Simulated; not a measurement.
Results of a calculation; reference values are marked as such.
Ac44+, 45 electrons, occupied as [Kr] 4d9. Level of theory: scalar-relativistic Kohn-Sham, PBEsol, spin-polarised, spherical densities, finite nucleus; open shells are filled with parallel spins first (spin-orbit coupling, left out, can overturn this in heavy ions); Fermi nuclear charge, rms radius 5.6697 fm (a radial shooting solver on a logarithmic mesh with Libxc functionals).

X-ray form factor f0, the Fourier transform of the density (f0(0) = 45):

| sin(theta)/lambda (1/angstrom) | f0 (electrons) |
|---|---|
| 0.05 | 44.952 |
| 0.1 | 44.808 |
| 0.15 | 44.570 |
| 0.2 | 44.241 |
| 0.25 | 43.823 |
| 0.3 | 43.320 |
| 0.4 | 42.082 |
| 0.5 | 40.574 |
| 0.6 | 38.849 |
| 0.8 | 34.988 |
| 1 | 30.961 |
| 1.25 | 26.269 |
| 1.5 | 22.366 |
| 2 | 17.169 |

Cost: the calculation behind this took 0.15 s (wall time) on one thread (processor not recorded).
